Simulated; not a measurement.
Values are calculated unless marked as measured or tabulated.
Q: Ac+, configuration [Rn] 7s2. Code: a radial shooting solver on a logarithmic mesh with Libxc functionals. Model: Dirac Kohn-Sham, PBE, spin-unpolarised, spherical densities, finite nucleus; Fermi nuclear charge, rms radius 5.6697 fm.

Spin-orbit splittings of the eigenvalues, e(l+1/2) - e(l-1/2), with zeta = 2 splitting/(2l+1) and mean radii in bohr:

shell  occ.  splitting (eV)  zeta (eV)  <r> j=l-1/2  <r> j=l+1/2
2p        6            3249       2166      0.04833      0.05815
3p        6           741.9      494.6       0.1455       0.1632
3d       10           153.1      61.24       0.1410       0.1463
4p        6           190.0      126.7       0.3365       0.3724
4d       10           35.24      14.10       0.3710       0.3819
4f       14           8.875      2.536       0.3761       0.3817
5p        6               ?          ?       0.7480       0.8280
5d       10           6.171      2.468       0.9449       0.9744
6p        6           6.823      4.549        1.798        2.026

Estimate the 5p splitting.

A: 42.61 eV (zeta = 28.41 eV).

Run time: the calculation behind this took 0.24 s of wall time on one thread (processor not recorded).
